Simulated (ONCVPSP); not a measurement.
## How hard is this Te ONCV potential?

- Element: tellurium (Te)
- Generator: ONCVPSP 4.0.1
- Type: optimised norm-conserving Vanderbilt (ONCV)
- Functional: PBE
- Relativity: scalar-relativistic
- Frozen core: [Kr] 4d10
- Valence charge: 6
- Reference configuration: 5s2 5p3 (charge +1)
- Partial waves: 5s: rc 1.75 bohr, ncon 5, nbas 10, qcut 3.1 1/bohr, 1 projector; 5p: rc 2.15 bohr, ncon 5, nbas 8, qcut 4.6 1/bohr, 1 projector; d scattering state at 0.13 Ha: rc 2.15 bohr, ncon 5, nbas 8, qcut 4.4 1/bohr, 2 projectors, debl 2.8 Ha
- Local potential: polynomial inside 1.40 bohr (lpopt 5, dvloc0 4 Ha)
- Core correction: Teter function, parameters optimised by the program

Problem. For each optimised wave give the share of its norm inside rc, the residual kinetic energy above qcut (Ha) and the cutoffs (Ha) for errors of 10, 1, 0.1 and 0.01 mHa per electron.

Solution.

| wave | norm inside rc | residual KE | 10 mHa | 1 mHa | 0.1 mHa | 0.01 mHa |
| --- | --- | --- | --- | --- | --- | --- |
| 5s | 0.364 | 1.6e-02 | 5.5 | 22.4 | 68.8 | 86.6 |
| 5p | 0.396 | 6.0e-05 | 4.8 | 8.0 | 10.1 | 16.9 |
| d projector 1 | 0.068 | 4.3e-03 | 3.0 | 34.9 | 46.3 | 52.1 |
| d projector 2 | 0.139 | 2.9e-01 | 36.5 | 60.2 | 67.1 | 78.5 |

The occupied waves need 22 Ha and 69 Ha for 1 and 0.1 mHa. The cutoffs count occupied waves only; projector 2 of the d channel, the hardest unoccupied one, needs 60 Ha at the loose tolerance. Note: ghosts flagged at negative energy: s at -23.6 eV, d at -11.0 eV (a further GHOST(-) flag falls on a real empty level of the atom); no localised positive-energy state flagged. A true bound ghost makes a file unfit for plane-wave use. 4 of 4 tests not solved or not reliable.

The ONCVPSP run behind this took 3.3 s of wall time on one thread (processor not recorded).
